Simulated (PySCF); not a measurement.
C₄H₁₃AsBF.
Structure used (PBE0-D3(BJ)/def2-SVP), in Å, numbered top down from 1:
```
atom  x, y, z in Å
B1     2.563    0.431    0.445
As2    1.042   -0.114   -0.794
C3    -0.770   -0.080    0.002
C4    -1.095    1.369    0.356
C5    -1.788   -0.671   -0.965
C6    -0.698   -0.905    1.278
F7    -0.312   -2.192    0.990
H8     2.508   -0.409    1.332
H9     2.245    1.559    0.794
H10    3.566    0.376   -0.246
H11    0.806    0.731   -2.026
H12    1.094   -1.474   -1.446
H13   -0.328    1.816    1.007
H14   -1.179    1.990   -0.549
H15   -2.063    1.420    0.881
H16   -1.795   -0.135   -1.927
H17   -1.582   -1.734   -1.158
H18   -2.801   -0.596   -0.534
H19   -1.695   -0.936    1.755
H20    0.026   -0.475    1.990
```

Computed with PySCF at PBE0/def2-SVPD, non-relativistic, on one gas-phase PBE0-D3(BJ)/def2-SVP geometry that isn't relaxed in the solvent. The solvent is an IEF-PCM continuum (van der Waals radii × 1.2), and excitations are vertical TDDFT with non-equilibrium linear response and a frozen core. Only the electrostatic response of the medium enters. Spin–orbit coupling is left out although an atom past zinc is present.

Gas-phase singlets (H = HOMO, L = LUMO):

| state | E (eV) | λ (nm) | f | leading configurations |
| --- | --- | --- | --- | --- |
| S1 | 7.069 | 175 | 0.005 | H→L 94% |
| S2 | 7.324 | 169 | 0.007 | H-2→L 79%, H-2→L+1 9% |
| S3 | 7.335 | 169 | 0.017 | H-1→L 80% |
| S4 | 7.501 | 165 | 0.003 | H→L+2 91% |
| S5 | 7.607 | 163 | 0.089 | H→L+1 44%, H-1→L+1 17%, H-2→L+1 12% |

What are the lowest 5 singlets in chloroform (ε = 4.711)?

| state | E (eV) | λ (nm) | f | leading configurations | change by rank (eV) |
| --- | --- | --- | --- | --- | --- |
| S1 | 7.323 | 169 | 0.011 | H→L 95% | +0.254 |
| S2 | 7.649 | 162 | 0.061 | H-1→L 41%, H→L+1 34%, H-1→L+1 10% | +0.325 |
| S3 | 7.700 | 161 | 0.007 | H→L+3 56%, H→L+2 38% | +0.365 |
| S4 | 7.778 | 159 | 0.004 | H-2→L 87% | +0.277 |
| S5 | 7.830 | 158 | 0.066 | H→L+1 54%, H-1→L 37% | +0.223 |

How does the list change in tetrahydrofuran (ε = 7.426)?

```tsv
state	E (eV)	λ (nm)	f	leading configurations	change by rank (eV)
S1	7.359	168	0.010	H→L 95%	+0.290
S2	7.690	161	0.068	H→L+1 38%, H-1→L 34%, H→L+2 10%	+0.366
S3	7.726	160	0.008	H→L+3 76%, H→L+2 17%	+0.391
S4	7.843	158	0.005	H-2→L 51%, H→L+1 26%, H-1→L 10%	+0.342
S5	7.854	158	0.002	H-2→L 37%, H→L+1 27%, H-1→L 17%	+0.247
```

The ground-state energy changes by -0.277 eV from gas to tetrahydrofuran. By how much does the total energy of gas-phase S1 change?

E(S1) = E(S0) + excitation energy, so it changes by -0.277 + 0.290 = +0.013 eV: it isn't lowered at all, while the ground state is. This is the vertical state, with the slow part of the continuum still set for S0.

How do the frontier levels move from gas to tetrahydrofuran?

```csv
orbital,gas (eV),solvent (eV),change (eV),"Löwdin shares, gas","Löwdin shares, solvent"
LUMO+2,0.67,0.92,+0.25,"As2 36 %, H11 16 %, H12 15 %, C4 5 %","B1 29 %, As2 16 %, H12 12 %, C3 7 %"
LUMO+1,0.45,0.71,+0.26,"As2 30 %, C3 14 %, B1 10 %, H12 8 %","B1 26 %, As2 24 %, C3 10 %, H11 7 %"
LUMO,0.01,0.39,+0.38,"As2 21 %, H11 17 %, H12 10 %, C5 9 %","As2 23 %, H11 16 %, H12 11 %, B1 8 %"
HOMO,-8.14,-8.09,+0.05,"B1 28 %, As2 20 %, H10 20 %, C3 12 %","As2 25 %, B1 23 %, C3 15 %, H10 12 %"
HOMO-1,-8.37,-8.51,-0.14,"B1 40 %, H8 31 %, As2 12 %, H10 6 %","B1 34 %, As2 15 %, H8 13 %, H10 12 %"
HOMO-2,-8.39,-8.59,-0.20,"B1 39 %, H9 30 %, As2 14 %, H10 7 %","B1 40 %, H9 22 %, H8 19 %, As2 9 %"
HOMO-3,-9.58,-9.35,+0.23,"As2 16 %, C3 16 %, C6 15 %, F7 11 %","B1 14 %, C6 14 %, As2 13 %, C3 12 %"
```

The HOMO–LUMO gap goes from 8.16 to 8.49 eV. Rows go by rank; for HOMO-2, HOMO-1, LUMO+1 and LUMO+2 the atom shares or the degeneracy differ between the runs, so the row needn't follow one orbital.

Run times: 3 timed runs behind this (TDDFT PBE0/def2-SVPD; inputs of 20 atoms) took 43 to 50 s of wall time each, on one thread (processor not recorded).
